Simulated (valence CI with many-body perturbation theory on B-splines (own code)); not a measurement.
The numbers below are computed, except where a source is named.
# Energy levels of At14+

Level of theory: valence CI with perturbative core correlation (CI+MBPT): three valence electrons over a frozen Dirac-Fock core [Xe] 4f14, radial functions for each j: 9 s, 9 p, 10 d, 8 f, 5 g, 3 h, 1 i, with the one-electron correlation potential Σ1 (screened to all orders), the two-electron term Σ2, the three-electron term Σ3, Breit, model QED; selected single and double excitations, second order for the rest (own B-spline code, finite nucleus).

No measured spectrum was set against this ion. As an estimate, terms of the open shell hold to 2 to 4 % of their energy, and close levels can change places. The list stops below the first excitations out of the core. Only levels of the ground parity were solved; by the run's estimate the other parity begins above the list, which can be wrong where configurations are misplaced.

Levels 1 to 19 of 19, with energies above the lowest level, (5d3/2^3) J=3/2. "Leading %" is the weight of the configuration and term that name the level; weights of strongly mixed levels are sums over their largest components and can fall short. In the jj column 3d3/2^4 stands for four electrons in 3d with j = 3/2.

```
No.  Configuration  Term     J  E (eV)  Leading %  Second component      g             Leading jj
  1            5d³    ⁴F   3/2   0.000         60       30 % 5d³ ²D  0.628         5d3/2^3 (92 %)
  2            5d³    ⁴F   5/2   3.936         88       11 % 5d³ ²D  1.048   5d3/2^2 5d5/2 (96 %)
  3            5d³    ⁴P   3/2   5.168         42       31 % 5d³ ²P  1.260   5d3/2^2 5d5/2 (94 %)
  4            5d³    ⁴F   7/2   5.509         51       39 % 5d³ ²G  1.091   5d3/2^2 5d5/2 (87 %)
  5            5d³    ²G   9/2   5.843         43       37 % 5d³ ²H  1.079   5d3/2^2 5d5/2 (96 %)
  6            5d³    ⁴P   1/2   5.956         63       37 % 5d³ ²P  1.929   5d3/2^2 5d5/2 (99 %)
  7            5d³    ⁴P   5/2   9.004         65       22 % 5d³ ²D  1.416   5d3/2^2 5d5/2 (72 %)
  8            5d³    ²G   7/2   9.647         48       48 % 5d³ ⁴F  1.064   5d3/2 5d5/2^2 (92 %)
  9            5d³    ⁴F   9/2  10.232         54       45 % 5d³ ²H  1.139   5d3/2 5d5/2^2 (91 %)
 10            5d³    ⁴P   3/2  11.081         41       41 % 5d³ ²D  1.153   5d3/2 5d5/2^2 (98 %)
 11            5d³    ²P   1/2  11.507         63       37 % 5d³ ⁴P  1.405   5d3/2 5d5/2^2 (99 %)
 12            5d³    ²H  11/2  11.952        100                    1.090  5d3/2 5d5/2^2 (100 %)
 13            5d³    ²D   5/2  12.298         59       22 % 5d³ ²F  1.158   5d3/2 5d5/2^2 (72 %)
 14            5d³    ²F   5/2  13.038         44       40 % 5d³ ²D  1.100   5d3/2 5d5/2^2 (94 %)
 15            5d³    ²F   7/2  13.503         86       12 % 5d³ ²G  1.111   5d3/2 5d5/2^2 (95 %)
 16            5d³    ²G   9/2  15.753         56       26 % 5d³ ⁴F  1.133         5d5/2^3 (94 %)
 17            5d³    ²D   3/2  15.848         45       43 % 5d³ ²P  1.088   5d3/2 5d5/2^2 (58 %)
 18            5d³    ²D   3/2  18.672         79       14 % 5d³ ²P  0.932         5d5/2^3 (59 %)
 19            5d³    ²D   5/2  20.115         68       21 % 5d³ ²F  1.159         5d5/2^3 (88 %)
```

The ionisation energy to 5d² ³F2 of the next ion comes out as 287.8 eV (NIST: 287 ± 3 eV (theoretical)). All 19 levels together are meant to be complete up to 58.938 eV.

Cost: the run behind this took 1.7 min on one thread of Intel Xeon Platinum 8488C (Sapphire Rapids). The host was shared, so the time is rough.
